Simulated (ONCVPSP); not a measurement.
**Pseudopotential generation for americium (Am): ONCV, PBEsol, scalar-relativistic.**

ONCVPSP 4.0.1 input, shortened (lines: element, Z, core and valence counts, functional; n l f; lmax; l rc ep ncon nbas qcut; lloc lpopt rc5 dvloc0; l nproj debl; icmod fcfact rcfact), PBEsol, scalar-relativistic:

```
  Am 95.00   14    3  -116133      upf
    1    0    2.00
    2    0    2.00
    2    1    6.00
    3    0    2.00
    3    1    6.00
    3    2   10.00
    4    0    2.00
    4    1    6.00
    4    2   10.00
    4    3   14.00
    5    0    2.00
    5    1    6.00
    5    2   10.00
    6    0    2.00
    5    3    7.00
    6    1    6.00
    7    0    2.00
    3
    0    3.60    0.00    4    9    1.60
    1    2.40    0.00    3    6    5.30
    2    3.40    0.04    5    7    2.70
    3    1.80    0.00    4    9    9.60
    4    4    1.50    0.00
    0    2    3.80
    1    2    2.20
    2    2    2.20
    3    3    2.70
    3    5.75    1.70
```

All-electron outer shells of the reference configuration (PBEsol, scalar-relativistic, ld1.x):

| shell | level (eV) | outermost node (bohr) | outermost maximum (bohr) |
| --- | --- | --- | --- |
| 6p | -22.90 | 0.83 | 1.52 |
| 7s | -3.91 | 1.66 | 3.43 |
| 5f | -2.56 | 0.41 | 0.96 |

**Question.** Does the generator finish with these settings?

**Answer.** No. ONCVPSP 4.0.1 stopped with "test_data: must have ncon+3 <= nbas <= ncon+5, l= 2": the input breaks a rule of the program on the basis size: nbas must lie between ncon + 3 and ncon + 5.

Run time: the ONCVPSP run behind this lasted 0.01 s of wall time on one thread (processor not recorded). Launch command: `oncvpsp.x < Am.dat > Am.out`.
